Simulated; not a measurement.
The bohrium ion Bh2+, configuration [Rn] 5f14 6d4 7s1. All-electron calculation, Dirac Kohn-Sham, revPBE, spin-unpolarised, spherical densities, finite nucleus; open shells fill j = l - 1/2 first; Fermi nuclear charge, rms radius 5.97 fm (estimated from 0.836 A^(1/3) + 0.57 fm). Program: a radial shooting solver on a logarithmic mesh with Libxc functionals.

Normalised radial functions P(r) = r R(r) (large component), r in bohr:

r	6p1/2	6d5/2
0.002586	0.0664	0.0001
0.003532	0.0862	0.0003
0.004826	0.1118	0.0008
0.00654	0.1427	0.0019
0.008935	0.1788	0.0042
0.01221	0.2133	0.0093
0.01668	0.2320	0.0196
0.02278	0.2108	0.0391
0.03088	0.1244	0.0710
0.04218	-0.0417	0.1171
0.05763	-0.2349	0.1633
0.07873	-0.3128	0.1722
0.1067	-0.1305	0.0964
0.1458	0.2566	-0.0753
0.1991	0.4253	-0.2286
0.272	0.0151	-0.1702
0.3687	-0.5508	0.1175
0.5037	-0.4315	0.3555
0.6881	0.4349	0.2049
0.9401	1.0833	-0.2591
1.274	0.9854	-0.6607
1.741	0.5066	-0.7807
2.378	0.1513	-0.6233
3.249	0.0239	-0.3510
4.403	0.0018	-0.1373
6.015	0.0000	-0.0312
8.217	0.0000	-0.0034

6p1/2: eigenvalue -83.199 eV, 4 radial nodes at r = 0.0394, 0.119, 0.274, 0.597 bohr, <r> = 1.15 bohr, 90 % of the charge inside 1.64 bohr. 6d5/2 (empty): eigenvalue -20.177 eV, 3 radial nodes at r = 0.129, 0.331, 0.799 bohr, <r> = 2.04 bohr, 90 % of the charge inside 3.08 bohr.

The run behind this took 0.22 s on one thread (processor not recorded).
